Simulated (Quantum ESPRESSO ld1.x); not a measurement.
All-electron atom: Cf53+ in [Kr] 4d9 (the NIST ground configuration).

All-electron calculation, scalar-relativistic Kohn-Sham, revPBE, spin-unpolarised, spherical densities, point nucleus. Program: ld1.x of Quantum ESPRESSO 7.5.

Energy parts (eV):
total: -841817.9
kinetic: 1033877.1
electron-nucleus: -2036451.6
Hartree: 172129.1
exchange-correlation: -11372.6

Orbitals (lengths in bohr, moments of r in powers of bohr; <r^-3> diverges for s and p1/2):
orbital  occ.  eigenvalue (eV)  <r^-3>       <r^4>
1s          2          -138542       -   1.378e-07
2s          2         -28734.4       -  0.00001826
2p          6         -23767.9   62540  0.00001792
3s          2         -9360.20       -   0.0006209
3p          6         -7994.48   15890   0.0007705
3d         10         -6954.32    1656   0.0005890
4s          2         -4161.23       -    0.009630
4p          6         -3674.62    5190     0.01261
4d          9         -3263.80   531.8     0.01329

The highest occupied level is 4d at -3263.8 eV. For comparison, the ionisation energy in NIST's Atomic Spectra Database is 3261 eV (theoretical). In exact Kohn-Sham theory the highest level is minus the ionisation energy, but local and semilocal functionals leave it too shallow, through self-interaction and a potential that decays too fast; potentials with the right tail come closer.

Run on one thread of a shared host, so times are rough (Intel(R) Xeon(R) Processor @ 2.60GHz): 0.76 s of CPU time, 0.8 s wall, 42 iterations on 2149 mesh points.

Beside tabulated values, note that spin-unpolarised runs miss the spin-polarisation part of the exchange energy of open shells, and scalar-relativistic runs lack spin-orbit coupling.
